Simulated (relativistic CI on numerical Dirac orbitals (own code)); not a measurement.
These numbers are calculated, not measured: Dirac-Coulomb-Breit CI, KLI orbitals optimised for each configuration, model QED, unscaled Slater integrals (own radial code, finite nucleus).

Configuration list (outside the closed core [Ne]): 3s²3p⁶3d⁵, 3s²3p⁵3d⁶, 3s²3p⁴3d⁷, 3s3p⁶3d⁶, 3p⁶3d⁷, 3s3p⁵3d⁷, 3s²3p⁶3d⁴4s, 3s²3p⁶3d⁴4p, 3s²3p⁴3d⁶4s, 3s²3p⁶3d⁴4d, 3s²3p⁵3d⁵4s, 3s²3p⁶3d⁴4f, 3s²3p⁴3d⁶4p, 3s²3p⁶3d³4s², 3s²3p⁵3d⁵4p, 3s²3p⁶3d³4s4p, 3s3p⁵3d⁶4s, 3s²3p⁶3d³4s4d, 3s²3p⁶3d⁴5s, 3s²3p⁶3d³4p², 3s²3p⁵3d⁴4s², 3s3p⁶3d⁵4s, 3s²3p⁶3d⁴5d, 3s²3p⁶3d⁴5g, 3s²3p⁶3d³4d², 3p⁶3d⁵4s². Levels of other configurations are missing.

At this charge energies of transitions that change n are usually good to better than 1 %, and those within a shell (Δn = 0) to a few per cent.

Outline of the computed level scheme of Ds LXXXVIII. Lowest level of each configuration: 3s²3p⁶3d⁵ ²D5/2 at 0.00 eV; 3s²3p⁵3d⁶ ⁴G°11/2 at 978.56 eV.

Some strong electric-dipole decays among the lowest 45 levels: 3s²3p⁵3d⁶ ²D°5/2 → 3s²3p⁶3d⁵ ²D5/2 (1.2e+13 s⁻¹); 3s²3p⁵3d⁶ ²P°3/2 → 3s²3p⁶3d⁵ ²D5/2 (1.0e+13 s⁻¹); 3s²3p⁵3d⁶ ²F°7/2 → 3s²3p⁶3d⁵ ²D5/2 (3.5e+12 s⁻¹); 3s²3p⁵3d⁶ ⁴D°7/2 → 3s²3p⁶3d⁵ ²D5/2 (1.1e+12 s⁻¹); 3s²3p⁵3d⁶ ²P°3/2 → 3s²3p⁶3d⁵ ²D5/2 (2.2e+11 s⁻¹); 3s²3p⁵3d⁶ ²P°1/2 → 3s²3p⁶3d⁵ ⁴D3/2 (5.6e+10 s⁻¹); 3s²3p⁵3d⁶ ²D°5/2 → 3s²3p⁶3d⁵ ⁴G7/2 (5.1e+10 s⁻¹); 3s²3p⁵3d⁶ ⁴G°11/2 → 3s²3p⁶3d⁵ ²H11/2 (4.6e+10 s⁻¹).

LS names give the leading component of a level, which can be under half, so a name can repeat, a term be missing and a line seem to break the LS rules.

Timing: the calculation behind this needed 24 s on one thread (processor not recorded).
